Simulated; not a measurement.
Compare A (`F[Si]1([SiH3])CC1`) with its isomer B (`FC1C[SiH2][SiH2]1`).

Program: an electronic-structure code. Geometries: PBE0-D4/def2-TZVP. ΔE: electronic, gas phase. CCSD(T)/CBS is the MP2 limit (def2-TZVPP, def2-QZVPP) plus CCSD(T) − MP2 in def2-TZVPP, frozen cores. Functionals use def2-TZVPP.

A:

```xyz
12

F    -0.044    1.697   -1.549
Si   -0.014    0.512   -0.469
Si   -1.364   -1.277   -1.065
C     0.319    0.979    1.274
C     1.519    0.325    0.523
H    -2.785   -0.858   -1.185
H    -1.234   -2.284    0.022
H    -0.921   -1.875   -2.351
H     0.441    2.031    1.515
H    -0.109    0.412    2.094
H     1.838   -0.651    0.874
H     2.355    0.987    0.317
```

B:

Z-matrix (Å, degrees):
```
C
C 1 1.535
F 1 1.401 2 108.3
Si 1 1.932 2 98.4 3 -111.4
H 1 1.093 2 114.3 3 119.1
Si 2 1.911 1 99.2 3 81.8
H 2 1.093 1 112.7 3 -45.8
H 2 1.096 1 108.8 3 -165.3
H 4 1.485 1 116.5 2 148.9
H 4 1.490 1 110.5 2 -84.8
H 6 1.488 2 116.2 1 144.3
H 6 1.486 2 113.7 1 -88.0
```

(1) Which is lower in electronic energy at CCSD(T)/CBS, and by how much? (An estimate is asked.)

(2) Give E(B) − E(A) in kJ/mol with CCSD/def2-TZVPP, LDA (SPW92), CCSD(T)/def2-SVP, MP2/def2-TZVPP, HF/def2-TZVPP, BLYP-D4, CCSD(T)/def2-TZVPP. (Estimate.)

(3) Does the order hold for the free energy at 298.15 K (harmonic terms from PBE0-D4)? (Best estimate.)

Largest T1 diagnostic: 0.013.

## Answers

(1) Computed: A, by 157.2 kJ/mol.

(2) The program gave: CCSD/def2-TZVPP 156.4, LDA (SPW92) 139.1, CCSD(T)/def2-SVP 125.8, MP2/def2-TZVPP 164.9, HF/def2-TZVPP 160.1, BLYP-D4 152.3, CCSD(T)/def2-TZVPP 154.7. None reverses the order clearly.

(3) Computed: Yes: G(B) − G(A) = +159.0 kJ/mol.

The D4 term adds −4.7 kJ/mol with B3LYP and −2.2 kJ/mol with PBE0; it sums over pairs of atoms, weighted by their polarisabilities, and B3LYP, whose exchange is more repulsive, gets the larger term. Leaving LDA and LC-ωPBE aside and taking each functional with its dispersion term where it has one, the values, not all of them listed here, spread over 20.5 kJ/mol, from revPBE-D4 to B97M-V. LDA lies −10.3 kJ/mol from PBE without D4.

B3LYP here is the variant with VWN-RPA as its local correlation; programs differ in this.

Wall-clock times of runs on species here (12 atoms): revPBE-D4/def2-TZVPP single point (2 runs), 2.2 to 3 s each; LC-wPBE/def2-TZVPP single point (2 runs), 2.6 to 3.4 s each; PBE0-D4/def2-TZVPP single point (2 runs), 3.3 to 4.1 s each; B97M-V/def2-TZVPP single point (2 runs), 11 to 13 s each; PBE0-D4/def2-TZVP relaxation (2 runs), 27 to 42 s each; CCSD(T)/def2-TZVPP single point (2 runs), 2.6 to 4 min each. They ran on 4 threads of Arm Neoverse V1 (where recorded). Some hosts were shared, and the program was a development build.
